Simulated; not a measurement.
Reactions of AlFH4OSi (`[F][AlH][O][SiH3]`).

Isolated molecules relaxed with PBE0-D4/def2-TZVP; ΔE leaves out vibrations. CBS: MP2 limit from def2 TZ/QZ plus the TZ coupled-cluster correction, frozen cores. This one scheme is used for every species, atoms too. DFT in def2-TZVPP. B3LYP here is the variant with VWN-RPA as its local correlation; programs differ in this. No spin–orbit coupling; open shells (•) take unrestricted orbitals. Spin–orbit coupling would lower the free atoms: a little for F. Each species was taken in one conformer, which may not be the lowest.

| reaction | B3LYP-D4 (kJ/mol) | ωB97X-V (kJ/mol) | PBE0-D4 (kJ/mol) |
| --- | --- | --- | --- |
| `[F][AlH][O][SiH3]` + CH₃SH → `[F][AlH][CH2]S` + `O[SiH3]` | 172 | 168 | 161 |
| `[F][AlH][O][SiH3]` + CH₃NH₂ → `C[NH][AlH][O][SiH3]` + H–F | 94 | 97 | 89 |
| `[F][AlH][O][SiH3]` + CH₄ → `[CH3][AlH][O][SiH3]` + H–F | 198 | 195 | 185 |
| `[F][AlH][O][SiH3]` → `[O][AlH][F]`• + `[SiH3]`• | 553 | 569 | 549 |
| `[F][AlH][O][SiH3]` → `O[SiH](F)[AlH2]` | 217 | 211 | 199 |
| `[F][AlH][O][SiH3]` + `[CH3][Al]([OH])[SH]` → `[OH][Al]([SH])[AlH][F]` + `CO[SiH3]` | 253 | 248 | 240 |
| `[F][AlH][O][SiH3]` → `[F][Al][O][SiH3]`• + H• | 369 | 378 | 354 |
| `[F][AlH][O][SiH3]` + `CF` → `F[CH2][AlH][O][SiH3]` + H–F | 214 | 214 | 205 |
| `[F][AlH][O][SiH3]` + F• → `[F][Al][O][SiH3]`• + H–F | -210 | -198 | -216 |
| `[F][AlH][O][SiH3]` + `CCCl` → `[F][AlH][CH2]CCl` + `O[SiH3]` | 174 | 171 | 163 |

Task: Give the CCSD(T)/CBS values in the same order. (An estimate is asked.)

Result: The calculation gave: 170, 93, 193, 582, 219, 259, 379, 214, -217, 173 kJ/mol.

Largest T1 diagnostic: 0.015, for `[SiH3]`•.

Wall-clock times of runs on species here (2 to 13 atoms): PBE0-D4/def2-TZVPP single point (20 runs), 0.15 to 6 s each; wB97X-V/def2-TZVPP single point (20 runs), 0.4 to 14 s each; PBE0-D4/def2-TZVP relaxation (20 runs), 0.76 s to 2.1 min each; PBE0-D4/def2-TZVP vibrational analysis (18 runs), 1.2 s to 3.6 min each. They ran on 2 to 4 threads of various AMD EPYC, Arm Neoverse and Intel Xeon processors (where recorded). Some hosts were shared with other jobs. The program was a development build.
